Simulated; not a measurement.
Input (B3LYP-D3(BJ)/def2-TZVP):

Input:
```yaml
crystal:
  periodic: [false, false, false]
  atoms:
    - {symbol: C, position_ang: [0.17930148, -1.81395736, -0.29404627]}
    - {symbol: C, position_ang: [-0.20002136, -0.34278772, -0.14334253]}
    - {symbol: O, position_ang: [0.87995710, 0.45641379, 0.29978159]}
    - {symbol: C, position_ang: [1.14807447, 0.38380454, 1.67440910]}
    - {symbol: O, position_ang: [-0.60374772, 0.10893116, -1.39361503]}
    - {symbol: C, position_ang: [-1.09323776, 1.43313322, -1.40846209]}
    - {symbol: H, position_ang: [0.44013500, -2.24297291, 0.66888566]}
    - {symbol: H, position_ang: [-0.66234018, -2.35475689, -0.71496835]}
    - {symbol: H, position_ang: [1.02564336, -1.88795613, -0.97020381]}
    - {symbol: H, position_ang: [-1.03371900, -0.23633153, 0.59000421]}
    - {symbol: H, position_ang: [1.54032845, -0.59733687, 1.96447841]}
    - {symbol: H, position_ang: [0.24739440, 0.59362335, 2.26624574]}
    - {symbol: H, position_ang: [1.90077826, 1.14360451, 1.87686708]}
    - {symbol: H, position_ang: [-1.95690627, 1.53584564, -0.73939494]}
    - {symbol: H, position_ang: [-1.39782146, 1.62904551, -2.43394962]}
    - {symbol: H, position_ang: [-0.31897407, 2.14325962, -1.10821551]}
basis:
  gaussian:
    orbitals: def2-TZVP
hamiltonian:
  xc: b3lyp
  dispersion: d3bj
relax: {f_tol: 0.002, max_steps: 150}
```

End of the output:

```
the calculation of the forces begins
reference -8408.33322845 eV, -309.0005467727 hartree; 25, 25 occupied and 221, 221 virtual orbitals, 1462 factors
relax step  10: F+E_penalty+E_count = -8408.81634465 eV  Δ(F+E_penalty+E_count) = -9.820e-7 eV  max|allowed force component| = 8.200e-4 eV/Å  Δτ_max = 0.0006 Å  (32 SCF iters, accepted)
integrals: 0.18 GiB planned
1462 factors; their error is unknown
0.33 GiB of the device are held for the grids
1.43 GiB of device memory are held for the factors and their scratch space
mean field: 1.39 GiB planned
mean field evaluation 96: about -8408.3583 eV, gradient 8.2e-2 eV
mean field -8408.33291697 eV, -309.0005353258 hartree, gradient 1.2e-5 eV, S^2 0.000000; 1 other end points of the search recorded, 0 dependent functions left out
the calculation of the forces begins
reference -8408.33322845 eV, -309.0005467727 hartree; 25, 25 occupied and 221, 221 virtual orbitals, 1462 factors
Total energy: -8408.81665614 eV, -309.0183124124 hartree
Atom 0 at     0.187080    -1.832662    -0.328222 Å, force     0.000096     0.000106     0.000514 eV/Å
Atom 1 at    -0.173942    -0.371688    -0.164646 Å, force    -0.000390     0.000063    -0.000820 eV/Å
Atom 2 at     0.934720     0.399287     0.278699 Å, force     0.000165    -0.000134    -0.000074 eV/Å
Atom 3 at     1.115744     0.414745     1.678012 Å, force     0.000109    -0.000065     0.000274 eV/Å
Atom 4 at    -0.576417     0.110145    -1.405586 Å, force    -0.000201     0.000244    -0.000067 eV/Å
Atom 5 at    -1.085931     1.433950    -1.378391 Å, force    -0.000030     0.000168    -0.000148 eV/Å
Atom 6 at     0.538073    -2.249007     0.616342 Å, force     0.000152    -0.000258     0.000243 eV/Å
Atom 7 at    -0.682029    -2.401858    -0.658043 Å, force    -0.000130     0.000119     0.000008 eV/Å
Atom 8 at     0.977982    -1.924050    -1.072473 Å, force     0.000064     0.000104    -0.000106 eV/Å
Atom 9 at    -0.989826    -0.243652     0.570052 Å, force     0.000186    -0.000240     0.000106 eV/Å
Atom 10 at     1.390727    -0.570779     2.071672 Å, force     0.000093    -0.000212     0.000053 eV/Å
Atom 11 at     0.210039     0.755885     2.195590 Å, force    -0.000200     0.000110     0.000111 eV/Å
Atom 12 at     1.926483     1.110634     1.887143 Å, force     0.000047     0.000119    -0.000079 eV/Å
Atom 13 at    -1.928508     1.513513    -0.680083 Å, force    -0.000009    -0.000127    -0.000013 eV/Å
Atom 14 at    -1.434581     1.656199    -2.384957 Å, force    -0.000023     0.000036    -0.000058 eV/Å
Atom 15 at    -0.314769     2.150900    -1.090634 Å, force     0.000071    -0.000033     0.000056 eV/Å
Dipole moment:    -0.148871     0.032498     0.356219 e Å
```
